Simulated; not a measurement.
Species: the seaborgium ion Sg13+. Configuration: [Rn] 5f7. Calculated with a radial shooting solver on a logarithmic mesh with Libxc functionals: scalar-relativistic Kohn-Sham, LDA (Slater exchange, VWN5 correlation), spin-polarised, spherical densities, finite nucleus; open shells are filled with parallel spins first (spin-orbit coupling, left out, can overturn this in heavy ions); Fermi nuclear charge, rms radius 5.97 fm (estimated from 0.836 A^(1/3) + 0.57 fm).

Normalised radial functions P(r) = r R(r), r in bohr:

```
   r/bohr * 5d up, o 5f up (the largest magnitude, 1.46, reaches the edge; | marks zero, & curves that meet)
 0.001277                             &
  0.00169                             &
 0.002254                             &
 0.002982                             &
 0.003946                             &
 0.005263                             &
 0.006963                             &
 0.009213                             &
  0.01229                             o*
  0.01626                             o*
  0.02151                             o *
  0.02869                             o   *
  0.03796                             |o     *
  0.05063                             | o       *
    0.067                             |  o        *
  0.08864                             |     o   *
   0.1182                             |  *      o
   0.1564                     *       |            o
    0.207             *               |            o
   0.2761                 *           |      o
   0.3653                        o    |    *
   0.4833           o                 |                     *
   0.6446     o                       |                          *
   0.8529        o                    |                 *
    1.138                 o           |      *
    1.505                        o    | *
    1.991                            o*
    2.656                             &
    3.514                             &
```

5d up: eigenvalue -446.49 eV, 2 radial nodes at r = 0.129, 0.340 bohr, <r> = 0.641 bohr, 90 % of the charge inside 0.919 bohr. 5f up: eigenvalue -273.11 eV, 1 radial node at r = 0.329 bohr, <r> = 0.749 bohr, 90 % of the charge inside 1.11 bohr.

The run behind this took 0.41 s of wall time on one thread (processor not recorded).
